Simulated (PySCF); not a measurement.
Someone meant to run WB97X/aug-cc-pVDZ, TDA run with PySCF on germanium monoxide (GeO), singlet, geometry from GFN2-xTB.

Here is a job for PySCF.
```python
from pyscf import gto, scf, dft, tdscf

mol = gto.M(
    atom='''
Ge   -0.000000   -0.000000   -0.315157
O     0.000000    0.000000    1.260628
''',
    basis='sto-3g',
    charge=0,
    spin=0,
    verbose=4,
)

mf = dft.RKS(mol)
mf.xc = 'wb97x'
mf.kernel()
td = mf.TDA()
td.nstates = 5
td.kernel()
td.analyze()
```

What the program printed (banner, timings and long lists left out):

```
PySCF version 2.14.0

[INPUT] verbose = 4
[INPUT] num. atoms = 2
[INPUT] num. electrons = 40
[INPUT] charge = 0
[INPUT] spin (= nelec alpha-beta = 2S) = 0
[INPUT] symmetry False subgroup None
[INPUT] Mole.unit = angstrom
[INPUT] Symbol           X                Y                Z      unit          X                Y                Z       unit  Magmom
[...]
nuclear repulsion = 85.9694476058092
number of shells = 11
number of NR pGTOs = 69
number of NR cGTOs = 23
basis = sto-3g
ecp = {}

******** <class 'pyscf.dft.rks.RKS'> ********
method = RKS
initial guess = minao
damping factor = 0
level_shift factor = 0
DIIS = <class 'pyscf.scf.diis.CDIIS'>
diis_start_cycle = 1
diis_space = 8
diis_damp = 0
SCF conv_tol = 1e-09
SCF conv_tol_grad = None
SCF max_cycles = 50
direct_scf = True
direct_scf_tol = 1e-13
XC library pyscf.dft.libxc version 7.1.2
    S. Lehtola, C. Steigemann, M. J. T. Oliveira, and M. A. L. Marques,  SoftwareX 7, 1–5 (2018)
XC functionals = wb97x
    J.-D. Chai and M. Head-Gordon,  J. Chem. Phys. 128, 084106 (2008)
radial grids:
    Treutler-Ahlrichs [JCP 102, 346 (1995); DOI:10.1063/1.469408] (M4) radial grids

becke partition: Becke, JCP 88, 2547 (1988); DOI:10.1063/1.454033
pruning grids: <function nwchem_prune>
grids dens level: 3
symmetrized grids: False
atomic radii adjust function: <function treutler_atomic_radii_adjust>
small_rho_cutoff = 0
Set gradient conv threshold to 3.16228e-05
Initial guess from minao.
tot grids = 34728
init E= -2124.77485265786
[...]
cycle= 1 E= -2127.07864286412  delta_E= -2.3  |g|= 0.608  |ddm|= 2.01
[...]
cycle= 2 E= -2126.52377120329  delta_E= 0.555  |g|= 1.64  |ddm|= 2.29
[...]
cycle= 3 E= -2127.24673503691  delta_E= -0.723  |g|= 0.119  |ddm|= 1.39
[...]
cycle= 4 E= -2127.25097278242  delta_E= -0.00424  |g|= 0.0194  |ddm|= 0.123
[...]
cycle= 5 E= -2127.25115345341  delta_E= -0.000181  |g|= 0.00471  |ddm|= 0.0353
[...]
cycle= 6 E= -2127.25118353478  delta_E= -3.01e-05  |g|= 0.00188  |ddm|= 0.0237
[...]
cycle= 7 E= -2127.25118561853  delta_E= -2.08e-06  |g|= 0.000106  |ddm|= 0.00616
[...]
cycle= 8 E= -2127.25118563294  delta_E= -1.44e-08  |g|= 8.41e-05  |ddm|= 0.000627
[...]
cycle= 9 E= -2127.25118563528  delta_E= -2.34e-09  |g|= 1.27e-05  |ddm|= 0.000171
[...]
cycle= 10 E= -2127.25118563535  delta_E= -7.28e-11  |g|= 4.02e-07  |ddm|= 2.92e-05
[...]
Extra cycle  E= -2127.25118563535  delta_E= 2.73e-12  |g|= 5.64e-07  |ddm|= 1.11e-06
converged SCF energy = -2127.25118563535

******** <class 'pyscf.tdscf.rks.TDA'> for <class 'pyscf.dft.rks.RKS'> ********
nstates = 5 singlet
deg_eia_thresh = 1.000e-03
wfnsym = None
conv_tol = 1e-05
eigh lindep = 1e-12
eigh level_shift = 0
eigh max_cycle = 100

Excitation energies (eV)
[3.48384384 3.48384384 3.84294433 3.94092636 3.94120768]

** Singlet excitation energies and oscillator strengths **
Excited State   1:      3.48384 eV    355.88 nm  f=0.0019
      13 -> 22        0.19320
      20 -> 22        0.67679
Excited State   2:      3.48384 eV    355.88 nm  f=0.0019
      13 -> 21       -0.19320
      20 -> 21       -0.67679
Excited State   3:      3.84294 eV    322.63 nm  f=0.0000
      18 -> 21       -0.13875
      18 -> 22       -0.46985
      19 -> 21        0.46985
      19 -> 22       -0.13875
Excited State   4:      3.94093 eV    314.61 nm  f=0.0000
      14 -> 22       -0.13306
      15 -> 21       -0.13306
      18 -> 22       -0.47673
      19 -> 21       -0.47673
Excited State   5:      3.94121 eV    314.58 nm  f=0.0000
      14 -> 21        0.13308
      15 -> 22       -0.13308
      18 -> 21        0.47672
      19 -> 22       -0.47672

** Transition electric dipole moments (AU) **
state          X           Y           Z        Dip. S.      Osc.
  1        -0.0131      0.1495      0.0000      0.0225      0.0019
  2        -0.1495     -0.0131     -0.0000      0.0225      0.0019
  3        -0.0000     -0.0000      0.0000      0.0000      0.0000
  4         0.0000     -0.0000     -0.0000      0.0000      0.0000
  5        -0.0000     -0.0000     -0.0000      0.0000      0.0000

** Transition velocity dipole moments (imaginary part, AU) **
state          X           Y           Z        Dip. S.      Osc.
  1         0.0104     -0.1188      0.0000      0.0142      0.0740
  2         0.1188      0.0104     -0.0000      0.0142      0.0740
  3        -0.0000      0.0000     -0.0000      0.0000      0.0000
  4         0.0000     -0.0000     -0.0000      0.0000      0.0000
  5        -0.0000      0.0000     -0.0000      0.0000      0.0000

** Transition magnetic dipole moments (imaginary part, AU) **
state          X           Y           Z
  1        -0.8047     -0.0705     -0.0000
  2         0.0705     -0.8047     -0.0000
  3         0.0000      0.0000     -0.0000
  4         0.0000      0.0000      0.0000
  5        -0.0000     -0.0000     -0.0000
```

### Question
Find the mistake and give the fix.

### Answer
A minimal basis was used for excited states. The run ends without an error and gives excitation energies of 3.48, 3.48, 3.84, 3.94, 3.94 eV, where the correct input gives 5.29, 5.37, 5.37, 5.62, 5.62 eV. Mend: aug-cc-pVDZ.
```diff
 ''',
-    basis='sto-3g',
+    basis='aug-cc-pvdz',
     charge=0,
```
